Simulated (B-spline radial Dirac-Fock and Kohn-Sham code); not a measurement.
**Es⁶⁺: non-radiative channels of the 4f7/2 vacancy**

System: Es⁶⁺ in the configuration [Rn] 5f7.

Model: independent-particle rates on relativistic LDA orbitals of the hole state (multipoles up to L = 3, Coulomb Auger matrix elements, transition energies from Dirac-Fock). Program: an atomic code on a B-spline grid. Kinetic energies are configuration averages from the vacuum level; the two-hole energies are estimated from single-hole states.

```
transition  kinetic energy (eV)  width (meV)  share (%)
   N7-O3O4                15.81         68.5       10.9
   N7-O3O5                31.26          137       21.9
   N7-O2O7                77.00         40.4        6.4
   N7-O4O5                153.5         11.5        1.8
   N7-O3O7                167.8         72.3       11.5
   N7-O4O7                291.5         63.7       10.1
   N7-O5O7                305.9         84.6       13.5
   N7-O7P3                439.2         13.0        2.1
   N7-O6O7                440.0         33.6        5.4
   N7-O7O7                442.2         35.4        5.6
```

The listed channels hold 89 % of the non-radiative rate. Summed by principal shells, of 0.627 eV in all: NOO 91.3 %, NOP 8.6 %.

Values without a named source are computed, but for edge energies of neutral atoms, which are taken from tables.
